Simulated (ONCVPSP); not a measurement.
**lanthanum: ONCV pseudisation with PBEsol, scalar-relativistic reference atom.**

The input file (ONCVPSP 4.0.1):

```
# ATOM AND REFERENCE CONFIGURATION
# atsym  z   nc   nv     iexc    psfile
  La 57.00    9    4  -116133      upf
#
#   n    l    f
    1    0    2.00
    2    0    2.00
    2    1    6.00
    3    0    2.00
    3    1    6.00
    3    2   10.00
    4    0    2.00
    4    1    6.00
    4    2   10.00
    5    0    2.00
    5    1    6.00
    5    2    1.00
    6    0    2.00
#
# PSEUDOPOTENTIAL AND OPTIMIZATION
# lmax
    3
#
#   l,   rc,      ep,       ncon, nbas, qcut
    0    2.60    0.00    3    8    5.40
    1    2.55    0.00    5    9    4.40
    2    3.00    0.00    5   10    6.10
    3    3.15    0.44    4    7    3.90
#
# LOCAL POTENTIAL
# lloc, lpopt,  rc(5),   dvloc0
    1    5    2.55    0.00
#
# VANDERBILT-KLEINMAN-BYLANDER PROJECTORs
# l, nproj, debl
    0    2    4.00
    1    0    1.70
    2    2    0.50
    3    1    2.00
#
# MODEL CORE CHARGE
# icmod, fcfact, rcfact
    2    0.20    0.80
#
# LOG DERIVATIVE ANALYSIS
# epsh1, epsh2, depsh
   -3.00    5.00    0.02
#
# OUTPUT GRID
# rlmax, drl
    6.00    0.01
#
# TEST CONFIGURATIONS
# ncnf
    4
# nvcnf
#   n    l    f
    4
    5    0    2.00
    5    1    6.00
    5    2    1.00
    6    0    1.00
#
    4
    5    0    2.00
    5    1    6.00
    5    2    1.00
    6    0    0.00
#
    4
    5    0    2.00
    5    1    6.00
    5    2    0.00
    6    0    0.00
#
    5
    5    0    2.00
    5    1    6.00
    5    2    1.00
    6    0    0.00
    6    1    1.00
#
```

Command:

```bash
oncvpsp.x < La.dat > La.out
```

Resulting log (shortened: citation, most of the input echo, consistency checks and plot data are left out):

```
ONCVPSP  (Optimized Norm-Conservinng Vanderbilt PSeudopotential)
scalar-relativistic version 4.0.1

#   n    l    f        energy (Ha)
    1    0    2.00    -1.4234712E+03
    2    0    2.00    -2.2661390E+02
    2    1    6.00    -2.0313106E+02
    3    0    2.00    -4.8462312E+01
    3    1    6.00    -4.0964817E+01
    3    2   10.00    -3.0187043E+01
    4    0    2.00    -9.7797262E+00
    4    1    6.00    -7.3411762E+00
    4    2   10.00    -3.8134815E+00
    5    0    2.00    -1.4313161E+00
    5    1    6.00    -8.2316012E-01
    5    2    1.00    -1.1402178E-01
    6    0    2.00    -1.3616429E-01

Reference configufation results
  iterations    25
  all-electron total energy (Ha)   -8.49000440D+03

Begin loop to  construct optimized pseudo wave functions
and semi-local pseudopoentials for all angular momenta

Calculating optimized projector #   1

 for l=   0

    Fraction of norm inside rc  0.964558
    Optimizing pswf for qcut=   5.40 a_B^-1,  ecut=  14.60 Ha
    Residual kinetic energy error=  6.42D-08 Ha

    Energy error per electron        Cutoff
         Ha          eV             Ha
         0.01000     0.27211        6.10
         0.00100     0.02721        8.53
         0.00010     0.00272       10.39
         0.00001     0.00027       11.84

Calculating optimized projector #   2

 for l=   0

    Fraction of norm inside rc  0.083848
    Optimizing pswf for qcut=   5.40 a_B^-1,  ecut=  14.60 Ha
    Residual kinetic energy error=  4.53D-08 Ha

    Energy error per electron        Cutoff
         Ha          eV             Ha
         0.01000     0.27211        4.04
         0.00100     0.02721        7.73
         0.00010     0.00272        9.98
         0.00001     0.00027       11.60

Calculating optimized projector #   1

 for l=   1

    Fraction of norm inside rc  0.881989
    Optimizing pswf for qcut=   4.40 a_B^-1,  ecut=   9.69 Ha
    Residual kinetic energy error=  1.43D-04 Ha

    Energy error per electron        Cutoff
         Ha          eV             Ha
         0.01000     0.27211        3.58
         0.00100     0.02721        6.22
         0.00010     0.00272       12.66
         0.00001     0.00027       37.78

   Wellstate for l =  2  n =  6
     eigenvalue =   0.3860
     asymptotic potential =   0.8860
     half-point radius =  5.8289

Calculating optimized projector #   1

 for l=   2

    Fraction of norm inside rc  0.586475
    Optimizing pswf for qcut=   6.10 a_B^-1,  ecut=  18.59 Ha
    Residual kinetic energy error=  5.72D-09 Ha

    Energy error per electron        Cutoff
         Ha          eV             Ha
         0.01000     0.27211        4.11
         0.00100     0.02721        5.65
         0.00010     0.00272        7.23
         0.00001     0.00027       11.90

Calculating optimized projector #   2

 for l=   2

    Fraction of norm inside rc  0.226859
    Optimizing pswf for qcut=   6.10 a_B^-1,  ecut=  18.59 Ha
    Residual kinetic energy error=  4.87D-09 Ha

    Energy error per electron        Cutoff
         Ha          eV             Ha
         0.01000     0.27211        4.49
         0.00100     0.02721        6.03
         0.00010     0.00272        7.39
         0.00001     0.00027       11.86

WARNING wellstate: localized bound state found for n= 4 l= 3
WARNING this state with energy -0.16127529
WARNING will be used for the first projector

Calculating optimized projector #   1

 for l=   3

    Fraction of norm inside rc  0.981029
    Optimizing pswf for qcut=   3.91 a_B^-1,  ecut=   7.63 Ha
    Residual kinetic energy error=  2.78D-02 Ha

    Energy error per electron        Cutoff
         Ha          eV             Ha
         0.01000     0.27211       11.78
         0.00100     0.02721       19.96
         0.00010     0.00272       26.54
         0.00001     0.00027       42.04

Construct Vanderbilt / Kleinmman-Bylander projectors

B matrix Hermiticity error, ll=   0
   1   2    8.5487E-05

  Orthonormal projector coefficients  1.5695E+01  1.0733E+00

B matrix Hermiticity error, ll=   2
   1   2    2.7352E-05

  Orthonormal projector coefficients  2.5729E-01  1.6111E-01

Model core correction analysis
  based on d2Exc/dn_idn_j

d2excae - all-electron derivatives

   -2.564352D-02   -2.237862D-02   -9.092977D-03   -1.748658D-03
   -2.237870D-02   -2.225854D-02   -1.253267D-02   -2.804633D-03
   -9.092905D-03   -1.253241D-02   -1.752650D-02   -1.362842D-02
   -1.748575D-03   -2.804297D-03   -1.362363D-02   -2.344194D-02

d2excps - pseudofunction derivatives with no core correction

   -3.439142D-02   -2.691485D-02   -1.013991D-02   -2.677907D-03
   -2.691567D-02   -2.509167D-02   -1.325896D-02   -3.290053D-03
   -1.014001D-02   -1.325869D-02   -1.768248D-02   -1.372876D-02
   -2.678170D-03   -3.289754D-03   -1.372398D-02   -2.352952D-02

rms 2nd derivative error    2.863700E-03

amplitude prefactor, scale prefactor
    9.1736    1.1720

d2excps - pseudofunction derivatives with core correction

   -2.368922D-02   -2.134361D-02   -9.294438D-03   -1.659881D-03
   -2.134354D-02   -2.189562D-02   -1.281887D-02   -2.759900D-03
   -9.294346D-03   -1.281862D-02   -1.768347D-02   -1.363813D-02
   -1.659776D-03   -2.759556D-03   -1.363335D-02   -2.343407D-02

rms 2nd derivative error    6.316363E-04

Pseudoatom total energy  -31.990148

Diagnostic tests using Vanderbilt-Kleinman-Bylander pseudopotentials
  1 or more projectors used as specified by nproj input data

   l    rcore       rmatch      e in        delta e   norm test  slope test

   0   2.6124051   2.6917234  -1.4313161   0.0000019   1.0001327   1.0001266
   0   2.6124051   2.6917234  -0.1361643   0.0000018   1.0000198   1.0000022

   1   2.5506367   2.6280795  -0.8231601  -0.0000006   0.9999983   1.0000017

   2   3.0157273   3.1072913  -0.1140218   0.0000001   1.0000311   1.0000345
   2   3.0157273   3.1072913   0.3859782   0.0000006   1.0001040   1.0001040

   3   3.1635588   3.2596113  -0.1612753  -0.0000001   0.9999986   1.0000013

 Testing for bound ghosts
   n   l    E NL Schr. Eq   E Basis Diag.   E Cutoff

   1   0       -1.431314       -1.431312     38.82
   2   0       -0.136163       -0.123071     38.82

   3   2       -0.114022       -0.113132     60.91

   4   3       -0.161275       -0.160760     21.73

 Testing for highly-localized positive-energy ghosts
       l    <radius>/rc     E Basis Diag.   E Cutoff

       0        0.642547       17.919655     38.82  WARNING - GHOST(+)

Test configuration 0

   n   l     f        eae           eps        diff
   1   0  2.0000-1423.47120850
   2   0  2.0000 -226.61389633
   2   1  6.0000 -203.13106047
   3   0  2.0000  -48.46231154
   3   1  6.0000  -40.96481728
   3   2 10.0000  -30.18704293
   4   0  2.0000   -9.77972624
   4   1  6.0000   -7.34117624
   4   2 10.0000   -3.81348155
   5   0  2.0000   -1.43131611   -1.43131420    1.91D-06
   5   1  6.0000   -0.82316012   -0.82316070   -5.79D-07
   5   2  1.0000   -0.11402178   -0.11402170    8.42D-08
   6   0  2.0000   -0.13616429   -0.13616251    1.78D-06

    Total energies and differences
      AE_ref= -8.49000440D+03  AE_tst= -8.49000440D+03  dif=  0.00D+00
      PS_ref= -3.19901478D+01  PS_tst= -3.19901478D+01  dif=  4.26D-14
      PSP excitation error= -4.26D-14

Test configuration 1

   n   l     f        eae           eps        diff
   1   0  2.0000-1423.68818955
   2   0  2.0000 -226.83009666
   2   1  6.0000 -203.34729219
   3   0  2.0000  -48.67852976
   3   1  6.0000  -41.18103484
   3   2 10.0000  -30.40322640
   4   0  2.0000   -9.99566334
   4   1  6.0000   -7.55704826
   4   2 10.0000   -4.02918585
   5   0  2.0000   -1.64585206   -1.64631607   -4.64D-04
   5   1  6.0000   -1.03697154   -1.03707040   -9.89D-05
   5   2  1.0000   -0.31344216   -0.31332683    1.15D-04
   6   0  1.0000   -0.30768502   -0.30773476   -4.97D-05

    Total energies and differences
      AE_ref= -8.49000440D+03  AE_tst= -8.48978392D+03  dif=  2.20D-01
      PS_ref= -3.19901478D+01  PS_tst= -3.17696127D+01  dif=  2.21D-01
      PSP excitation error= -5.44D-05

Test configuration 2

   n   l     f        eae           eps        diff
   1   0  2.0000-1423.94212535
   2   0  2.0000 -227.08295197
   2   1  6.0000 -203.60018336
   3   0  2.0000  -48.93130754
   3   1  6.0000  -41.43381071
   3   2 10.0000  -30.65597537
   4   0  2.0000  -10.24775846
   4   1  6.0000   -7.80901341
   4   2 10.0000   -4.28084273
   5   0  2.0000   -1.89461073   -1.89572645   -1.12D-03
   5   1  6.0000   -1.28345931   -1.28367187   -2.13D-04
   5   2  1.0000   -0.53877599   -0.53845444    3.22D-04

    Total energies and differences
      AE_ref= -8.49000440D+03  AE_tst= -8.48938526D+03  dif=  6.19D-01
      PS_ref= -3.19901478D+01  PS_tst= -3.13707915D+01  dif=  6.19D-01
      PSP excitation error= -2.19D-04

Test configuration 3

   n   l     f        eae           eps        diff
   1   0  2.0000-1424.33436387
   2   0  2.0000 -227.47919447
   2   1  6.0000 -203.99620033
   3   0  2.0000  -49.32533075
   3   1  6.0000  -41.82783096
   3   2 10.0000  -31.05055195
   4   0  2.0000  -10.63779778
   4   1  6.0000   -8.19867327
   4   2 10.0000   -4.66989787
   5   0  2.0000   -2.26795020   -2.26608171    1.87D-03
   5   1  6.0000   -1.64508459   -1.64356022    1.52D-03

    Total energies and differences
      AE_ref= -8.49000440D+03  AE_tst= -8.48869041D+03  dif=  1.31D+00
      PS_ref= -3.19901478D+01  PS_tst= -3.06764908D+01  dif=  1.31D+00
      PSP excitation error=  3.26D-04

Test configuration 4

   n   l     f        eae           eps        diff
   1   0  2.0000-1423.72809214
   2   0  2.0000 -226.86991193
   2   1  6.0000 -203.38704822
   3   0  2.0000  -48.71855635
   3   1  6.0000  -41.22105129
   3   2 10.0000  -30.44323125
   4   0  2.0000  -10.03560109
   4   1  6.0000   -7.59693594
   4   2 10.0000   -4.06897046
   5   0  2.0000   -1.68502762   -1.67971309    5.31D-03
   5   1  6.0000   -1.07498716   -1.06957961    5.41D-03
   5   2  1.0000   -0.34294264   -0.33888950    4.05D-03
   6   1  1.0000   -0.21893194   -0.22177986   -2.85D-03

    Total energies and differences
      AE_ref= -8.49000440D+03  AE_tst= -8.48967429D+03  dif=  3.30D-01
      PS_ref= -3.19901478D+01  PS_tst= -3.16650231D+01  dif=  3.25D-01
      PSP excitation error=  4.98D-03
```

The run took about 6.2 s on one core of a shared server CPU.
